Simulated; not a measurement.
A set of 12 reactions (ligand exchange), with CCSD(T)/CBS values in kJ/mol:

| reaction | ΔE |
| --- | --- |
| `O[SiH2][GeH2][F]` + H₂S → `O[SiH2][GeH2][SH]` + H–F | 3.1 |
| `[OH][Ti]([F])([F])[F]` + NH₃ → `[NH2][Ti]([F])([F])[F]` + H₂O | 51.0 |
| `C[N](C)[Zr]([F])([F])[NH]C(C)(C)C` + H–F → `C[N](C)[Zr]([F])([F])[F]` + `CC(C)(C)N` | -97.7 |
| `OC[SiH2]Br` + `O[SiH3]` → `[SiH3]O[SiH2]Br` + CH₃OH | -128.7 |
| `CB(N)O[SiH3]` + PH₃ → `CB(N)P` + `O[SiH3]` | 107.3 |
| `C[SiH](N)O[SiH3]` + H₂S → `C[SiH](S)O[SiH3]` + NH₃ | -5.2 |
| `[SiH3][AlH][GeH3]` + `[NH2][GeH3]` → `[GeH3][NH][GeH3]` + `[AlH2][SiH3]` | 26.1 |
| `CC(C)(C)[O][Zn][F]` + HBr → `[F][Zn][Br]` + `CC(C)(C)O` | -113.2 |
| `BCB(O)F` + `C=N` → `C=NB(O)F` + `BC` | -39.1 |
| `F[SiH](F)C#C[SiH3]` + `[NH2][AlH][OH]` → `[OH][AlH][NH][SiH3]` + `C#C[SiH](F)F` | -17.5 |
| `[OH][GaH][GeH3]` + `[NH2][InH2]` → `[OH][GaH][NH][InH2]` + GeH₄ | -23.3 |
| `[SiH3][SiH]1CS1` + `CO[SiH](O)Br` → `CO[SiH](Br)O[SiH3]` + `C1[SiH2]S1` | -95.2 |

Gas-phase electronic energies from the program, PBE0-D4/def2-TZVP geometries. CBS: MP2 limit from def2 TZ/QZ plus the TZ coupled-cluster correction, frozen cores. This one scheme is used for every species. DFT in def2-TZVPP. B3LYP here is the variant with VWN-RPA as its local correlation; programs differ in this. def2 core potentials past Kr. For Br, Ga, Ge, In, Ti, Zr outer-core shells are correlated without core-valence functions, which leaves a few kJ/mol of doubt a bond. Scalar relativity is left out up to krypton. One conformer a species, not always the lowest.

Give the mean, mean absolute and largest difference (level minus CCSD(T)/CBS, kJ/mol) for: PBE-D4, r2SCAN-D4, PBE0-D4, B3LYP-D4, ωB97X-V, ωB97M-V, PBE, r2SCAN, B3LYP, HF/def2-TZVPP, MP2/def2-TZVPP, SCS-MP2/def2-TZVPP, HF/def2-QZVPP, HF/CBS(def2). (Estimate.)

The program gave:
```
             level  mean  mean absolute  largest
            PBE-D4   6.5           11.7     28.3
         r2SCAN-D4   3.0            7.1    -17.3
           PBE0-D4   3.1            7.6     18.9
          B3LYP-D4   1.8            5.6    -12.0
           ωB97X-V   1.1            5.3    -19.8
           ωB97M-V   1.4            4.9    -15.0
               PBE   6.1           13.7     28.9
            r2SCAN   2.7            7.7    -23.2
             B3LYP   1.3            9.1    -35.3
     HF/def2-TZVPP  -8.0           19.0    -43.2
    MP2/def2-TZVPP  -0.5            4.4     10.6
SCS-MP2/def2-TZVPP  -1.4            6.3    -13.0
     HF/def2-QZVPP  -8.6           20.1    -45.2
      HF/CBS(def2)  -8.7           20.2    -45.5
```

The largest T1 diagnostic in the set is 0.024, for `[NH2][Ti]([F])([F])[F]` (customary mark 0.02).

CCSD(T)/CBS is a level of theory with its own doubt, and the functionals carry their triple-zeta basis error, so these figures describe this set and don't rank the functionals.

Wall-clock times of runs on species here (2 to 27 atoms): PBE-D4/def2-TZVPP single point (44 runs), 0.2 to 12 s each on 2 to 11 threads, plus one NVIDIA H100 GPU for 5 of the runs; B97M-V/def2-TZVPP single point (38 runs), 0.45 to 26 s each on 2 to 11 threads, plus one NVIDIA H100 GPU for 3 of the runs; wB97M-V/def2-TZVPP single point (44 runs), 0.55 to 41 s each on 2 to 11 threads, plus one NVIDIA H100 GPU for 5 of the runs; PBE0-D4/def2-TZVP vibrational analysis (36 runs), 0.8 s to 7.1 min each on 2 to 4 threads, plus one NVIDIA H100 GPU for 3 of the runs. They ran on various AMD EPYC, Arm Neoverse and Intel Xeon processors (where recorded). Some hosts and some GPUs were shared, so the times are rough. The program was a development build.
